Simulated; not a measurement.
Values are calculated unless marked as measured or tabulated.
Species: the gadolinium ion Gd2+. Configuration: [Xe] 4f7 5d0.5 5f0.5 (fractional occupations, a model configuration).

Code: a radial shooting solver on a logarithmic mesh with Libxc functionals. Model: scalar-relativistic Kohn-Sham, r2SCAN, spin-polarised, spherical densities, finite nucleus; open shells are filled with parallel spins first (spin-orbit coupling, left out, can overturn this in heavy ions); meta-GGA in the generalised Kohn-Sham scheme; Fermi nuclear charge, rms radius 5.1569 fm.

Energy parts (hartree):
part                       energy
total                 -11271.0188
kinetic                12101.7561
electron-nucleus      -27455.9349
Hartree                 4332.2633
exchange-correlation    -249.1032

Orbitals (lengths in bohr, moments of r in powers of bohr; <r^-3> diverges for s and p1/2; r(90%) holds 90 % of the orbital's charge):
orbital,occ.,eigenvalue (hartree),<r>,<r^2>,r(90%),<r^-3>
1s up,1,-1844.335,0.02191,0.0006551,0.0396,-
1s down,1,-1844.335,0.02191,0.0006551,0.0396,-
2s up,1,-305.8029,0.09326,0.01027,0.144,-
2s down,1,-305.8024,0.09326,0.01027,0.144,-
2p up,3,-272.0782,0.08238,0.008285,0.134,11430
2p down,3,-272.0773,0.08237,0.008285,0.134,11430
3s up,1,-68.59142,0.2441,0.06811,0.358,-
3s down,1,-68.46819,0.2439,0.06796,0.357,-
3p up,3,-58.08844,0.2429,0.06838,0.363,2403
3p down,3,-57.96499,0.2425,0.06819,0.363,2410
3d up,5,-44.20921,0.2214,0.05760,0.345,322.6
3d down,5,-44.11284,0.2210,0.05737,0.344,323.7
4s up,1,-14.55193,0.5533,0.3453,0.794,-
4s down,1,-14.25738,0.5532,0.3452,0.794,-
4p up,3,-11.07356,0.5854,0.3896,0.850,531.9
4p down,3,-10.77793,0.5855,0.3897,0.851,530.9
4d up,5,-6.24246,0.6363,0.4693,0.955,60.07
4d down,5,-5.94474,0.6376,0.4718,0.958,59.82
4f up,7,-1.02080,0.8415,0.9117,1.43,8.236
4f down,0,-0.74927,0.8930,1.057,1.55,7.783
5s up,1,-2.54885,1.321,1.960,1.90,-
5s down,1,-2.40117,1.354,2.060,1.95,-
5p up,3,-1.68315,1.524,2.625,2.22,76.46
5p down,3,-1.57269,1.565,2.765,2.28,69.55
5d up,0.5,-0.65239,2.229,5.786,3.41,4.556
5d down,0,-0.57169,2.252,5.904,3.45,4.313
5f up,0.5,-0.20193,6.365,45.30,9.26,0.05953
6s up,0,-0.60061,3.355,12.60,4.82,-
6p up,0,-0.43817,4.153,19.26,5.96,9.127
6d up,0,-0.26153,6.063,41.03,8.63,0.6787

The highest occupied level is 5f up at -5.495 eV. The configuration is held as typed, so some empty levels lie below it. The density falls to 0.001 e/bohr^3 at r = 3.58 bohr. The spin density at the nucleus is 6.63 e/bohr^3 (1s 0.03, 2s -0.68, 3s -20.16, 4s 3.01, 5s 24.44).

Time and hardware: the calculation behind this took 0.33 s of wall time on one thread (processor not recorded).
